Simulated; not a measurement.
Kinetic energies: the exact non-interacting value of the Kohn-Sham orbitals and orbital-free approximations, in hartree. Species: Mc [Rn] 5f14 6d10 7s2 7p3; Fe8+ [Ar]; In2+ [Kr] 4d10 5s1. All-electron calculation, non-relativistic Kohn-Sham, PBE, spin-polarised, spherical densities, point nucleus. Program: a radial shooting solver on a logarithmic mesh with Libxc functionals. Every spin shell is full or empty, so the densities are truly spherical. Functionals are evaluated on that one density, not self-consistently.

functional           Mc     Fe8+     In2+
exact           43582.6  1241.96  5738.95
Thomas-Fermi      41795   1157.7   5433.8
TF + vW/9         43311   1231.4   5700.6
TF + vW/5         44525   1290.3   5914.0
LC94              43599   1240.5   5743.4
APBEK             43603   1241.8   5746.5
revAPBEK          43652   1245.3   5756.9
Perdew 92         43314   1231.5   5701.1
Thakkar           43201   1236.1   5707.1
Pearson           43261   1223.8   5686.3
LKT               49636   1562.3   6849.6
PG1               48285   1497.8   6612.0
DePristo-Kress    43493   1239.9   5734.2
Ernzerhof         43386   1237.5   5716.8

Timing: 3 timed runs behind this took 0.19 to 0.56 s of wall time each, on one thread (processor not recorded).
